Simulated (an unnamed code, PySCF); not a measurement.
Gas-phase reaction R1 → P1 + P2, each structure at its B3LYP-D3(BJ)/def2-SVP stationary point, reached from a drawn start (curvature not checked).
R1: C11H24GaNO (SMILES [CH3][Ga]([CH3])[O]N1C(C)(C)CCCC1(C)C), charge 0, multiplicity 1.
P1: C9H18NO (SMILES CC1(C)CCCC(C)(C)N1[O]), charge 0, multiplicity 2.
P2, C2H6Ga (SMILES [CH3][Ga][CH3]) (charge 0, multiplicity 2):
```xyz
9

Ga    -0.5295    -0.9180     0.0103
C      1.4908    -0.8676     0.0018
H      1.8510     0.1742     0.0292
H      1.8904    -1.4139     0.8712
H      1.8753    -1.3601    -0.9063
C     -1.5247     0.8382     0.0005
H     -1.2294     1.3980    -0.9042
H     -2.6176     0.7272     0.0156
H     -1.2063     1.4220     0.8819
```

P less R. No zero-point or thermal terms; singlets are restricted closed shells; open shells are unrestricted; no spin–orbit coupling. One arrangement of each flexible species, with no search for the lowest.

Run with the unnamed code with Gaussian orbitals; PySCF for the D3/D4 terms. All values are computed, each at the level named.

One of these levels gives 32.75 kcal/mol for the reaction energy. Which?
(A) PBE/def2-TZVPP
(B) HF/cc-pVTZ
(C) PBE-D4/def2-TZVPP

B, HF/cc-pVTZ. The others give 48.42 (PBE/def2-TZVPP), 54.49 (PBE-D4/def2-TZVPP)
